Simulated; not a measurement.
Values are calculated unless marked as measured or tabulated.
Q: These are the eigenvalues of the occupied orbitals of an atom or ion with whole-number occupations (eV). Level of theory: scalar-relativistic Kohn-Sham, LB94 model potential, spin-polarised, spherical densities, finite nucleus; Fermi nuclear charge, rms radius of each element as measured or else 0.836 A^(1/3) + 0.57 fm (a radial shooting solver on a logarithmic mesh with Libxc functionals).

1s down: -95711.12
1s up: -95710.94
2s up: -19103.59
2s down: -19102.35
2p up: -16632.24
2p down: -16631.40
3s up: -6252.937
3s down: -6252.270
3p up: -5545.604
3p down: -5544.927
3d up: -4860.933
3d down: -4858.757
4s up: -2856.291
4s down: -2850.666
4p up: -2598.016
4p down: -2591.989
4d up: -2329.256

Which element is it, and in what charge state? The configuration may be excited. Open shells, if any, are filled with parallel spins first.

A: Z = 84, polonium, charge +45: Po45+ in [Kr] 4d3. The list shows which subshells hold electrons but not how many an open one holds; the 1s level, -3517.3 hartree, gives Z - s = 83.9 by -(Z - s)^2/2, which with screening and relativity narrows Z to a few neighbours, and the depths of the outer levels then fix element, charge and occupations together.

The run behind this took 0.14 s on one thread (processor not recorded).
